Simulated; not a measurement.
Two isomers of C2H6F2Ge: A = `[CH3][GeH]([F])[CH2]F`, B = `FC[CH](F)[GeH3]`.

Isolated molecules relaxed with PBE0-D4/def2-TZVP; ΔE leaves out vibrations. CCSD(T)/CBS adds triple-zeta CCSD(T) − MP2 to the extrapolated MP2 energy (def2 sets, frozen cores). Functionals use def2-TZVPP. B3LYP here is the variant with VWN-RPA as its local correlation; programs differ in this. For Ge outer-core shells are correlated without core-valence functions, which leaves a few kJ/mol of doubt a bond. Scalar relativity is left out up to krypton. One conformer a species, not always the lowest.

**Question.** Which is lower in electronic energy at CCSD(T)/CBS, and by how much? (An estimate is asked.)

**Answer.** The program gave: A, by 173.1 kJ/mol.

**Question.** Give E(B) − E(A) in kJ/mol with HF/def2-TZVPP, ωB97M-V, PBE-D4, CCSD/def2-TZVPP, MP2/def2-TZVPP, B3LYP-D4, r2SCAN-D4. (An estimate is asked.)

**Answer.** The calculation gave: HF/def2-TZVPP 173.0, ωB97M-V 168.9, PBE-D4 162.0, CCSD/def2-TZVPP 173.5, MP2/def2-TZVPP 184.4, B3LYP-D4 168.8, r2SCAN-D4 169.1. None reverses the order clearly.

Largest T1 diagnostic: 0.012.

Wall times of runs on species here (11 atoms): PBE-D4/def2-TZVPP single point (2 runs), 2.6 to 3.2 s each; CCSD(T)/def2-TZVPP single point (2 runs), 5.4 to 6.8 min each. They ran on 4 threads of Arm Neoverse V1 or Arm Neoverse V2. The hosts were shared with other jobs. The program was a development build.
